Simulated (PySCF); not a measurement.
## Mayer bond orders and bond lengths

Compound: C5H6O2S2.
Numbering: `[CH3:1][S:2](=[O:3])(=[O:4])[c:5]1[cH:6][cH:7][s:8][cH:9]1` (hydrogens: H10, H11, H12 on C1; H13 on C6; H14 on C7; H15 on C9)

Cartesian coordinates in Å at the GFN2-xTB level; atoms count from 1:
```xyz
15
C5H6O2S2 angstrom
C     -2.106    0.665    0.278
S     -1.225   -0.787   -0.367
O     -1.592   -1.932    0.418
O     -1.413   -0.840   -1.790
C      0.480   -0.393   -0.028
C      1.263    0.454   -0.844
C      2.517    0.614   -0.351
S      2.755   -0.270    1.108
C      1.146   -0.859    1.058
H     -3.165    0.510    0.111
H     -1.894    0.741    1.337
H     -1.760    1.539   -0.259
H      0.895    0.893   -1.752
H      3.322    1.194   -0.753
H      0.773   -1.523    1.811
```

Bond orders from the PBE0/pcSseg-1 density (PySCF). One conformer (not necessarily the lowest) at the GFN2-xTB geometry, without solvent, vibrations or thermal averaging.

(1) Where do the orders between heavy atoms depart from those drawn in the SMILES?

(2) Give the Mayer order of every bond, beside its length.

## Answers

(1) The largest departure is 0.324, at C7–S8 (drawn aromatic, 1.176), counting aromatic bonds as 1.5. Drawn single, order below 0.88: S2–C5 (0.848). The bonds drawn aromatic range from 1.18 to 1.58.

(2) 
```json
{"bond": "C1–S2", "drawn as": "single", "length (Å)": "1.817", "Mayer order": "0.912"}
{"bond": "S2–O3", "drawn as": "double", "length (Å)": "1.436", "Mayer order": "1.745"}
{"bond": "S2–O4", "drawn as": "double", "length (Å)": "1.436", "Mayer order": "1.752"}
{"bond": "S2–C5", "drawn as": "single", "length (Å)": "1.782", "Mayer order": "0.848"}
{"bond": "C5–C6", "drawn as": "aromatic", "length (Å)": "1.413", "Mayer order": "1.209"}
{"bond": "C6–C7", "drawn as": "aromatic", "length (Å)": "1.357", "Mayer order": "1.583"}
{"bond": "C7–S8", "drawn as": "aromatic", "length (Å)": "1.722", "Mayer order": "1.176"}
{"bond": "S8–C9", "drawn as": "aromatic", "length (Å)": "1.714", "Mayer order": "1.209"}
{"bond": "C9–C5", "drawn as": "aromatic", "length (Å)": "1.357", "Mayer order": "1.534"}
{"bond": "C1–H10", "drawn as": "single", "length (Å)": "1.083", "Mayer order": "0.943"}
{"bond": "C1–H11", "drawn as": "single", "length (Å)": "1.082", "Mayer order": "0.942"}
{"bond": "C1–H12", "drawn as": "single", "length (Å)": "1.082", "Mayer order": "0.940"}
{"bond": "C6–H13", "drawn as": "single", "length (Å)": "1.074", "Mayer order": "0.976"}
{"bond": "C7–H14", "drawn as": "single", "length (Å)": "1.072", "Mayer order": "0.952"}
{"bond": "C9–H15", "drawn as": "single", "length (Å)": "1.071", "Mayer order": "0.958"}
```

Bonds between the same two heavy elements. C–S: lowest S2–C5 (0.848, 1.782 Å), highest S8–C9 (1.209, 1.714 Å); in 1 of the 6 pairs the longer bond (by over 0.003 Å) has the higher order (by 0.02 or more). O–S: all 2 within 0.02 of one another (1.745 to 1.752). C–C: lowest C5–C6 (1.209, 1.413 Å), highest C6–C7 (1.583, 1.357 Å).

**Question.** Sum the orders of all bonds at each heavy atom with more than one neighbour and set the sums beside the valence in the SMILES.

**Answer.** C1 3.737 (drawn 4), S2 5.257 (drawn 6), C5 3.591 (drawn 4), C6 3.768 (drawn 4), C7 3.711 (drawn 4), S8 2.385 (drawn 2), C9 3.701 (drawn 4). Orders between atoms that aren't bonded are not in these sums.

The Mayer order sums products of elements of PS (density times overlap matrix) between the two atoms' basis functions, so it depends on the basis set.

The run behind these numbers computed NMR shieldings as well. The run took 37 s wall on one thread, x86-64 server, shared host.
